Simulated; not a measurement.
The gradient vanishes at this geometry of [Ge(O)H]+.

```xyz
3

Ge     0.0000     0.0000    -0.0233
O      0.0000     0.0000     1.5805
H      0.0000     0.0000    -1.5573
```
Charge +1, spin multiplicity 1.

Question: Minimum or saddle, according to PBE/def2-TZVP, restricted as run?

Answer: Minimum. Harmonic wavenumbers (cm⁻¹): 450, 450, 1035, 2084.
